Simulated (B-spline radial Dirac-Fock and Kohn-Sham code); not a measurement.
## Auger parameter of fermium: the L3 level and its strongest L3-MM line

The computed values come from a B-spline atomic structure program: relaxed Dirac-Fock hole states (ΔSCF) with Breit and QED corrections and a finite nucleus. The modified Auger parameter α′ is the binding energy plus the kinetic energy of the Auger electron; it does not depend on the energy zero. For free ions it tends to fall with charge, since less charge screens the final holes.

```csv
species,configuration,binding 2p3/2 (eV),Auger line,kinetic (eV),α′ (eV)
Fm,[Rn] 5f12 7s2,20870.4,M4M5 J=4,11496.6,32367.0
Fm,[Rn] 5f12 6d1 7s1,20869.4,M4M5 J=4,11498.5,32367.9
Fm,[Rn] 5f13 7s1,20863.1,M4M5 J=4,11505.9,32369.0
Fm,[Rn] 5f14,20857.3,M4M5 J=4,11514.4,32371.7
Fm⁺,[Rn] 5f12 7s1,20877.7,M4M5 J=4,11488.1,32365.7
Fm²⁺,[Rn] 5f12,20886.0,M4M5 J=4,11478.7,32364.7
Fm²⁺ (Watson 2.2 Å),[Rn] 5f12,20872.9,M4M5 J=4,11491.8,32364.7
Fm²⁺ (Watson 2.4 Å),[Rn] 5f12,20874.0,M4M5 J=4,11490.7,32364.7
Fm³⁺,[Rn] 5f11,20903.9,M4M5 J=4,11458.1,32362.0
Fm³⁺,[Rn] 5f9 6d2,20917.8,M4M5 J=4,11441.1,32358.9
Fm³⁺ (Watson 2.2 Å),[Rn] 5f11,20884.2,M4M5 J=4,11477.8,32362.0
Fm³⁺ (Watson 2.4 Å),[Rn] 5f11,20885.9,M4M5 J=4,11476.1,32362.0
Fm⁴⁺,[Rn] 5f10,20923.4,M4M5 J=4,11436.0,32359.4
Fm⁵⁺,[Rn] 5f9,20944.5,M4M5 J=4,11412.5,32357.0
Fm⁶⁺,[Rn] 5f8,20966.9,M4M5 J=4,11387.7,32354.6
Fm⁷⁺,[Rn] 5f7,20990.6,M4M5 J=4,11361.6,32352.2
```

Time and hardware: 4 of the runs behind this took 61 s to 1.8 min of wall time each, on one thread of Arm Neoverse N1 or Arm Neoverse V1. The hosts were shared with other jobs.
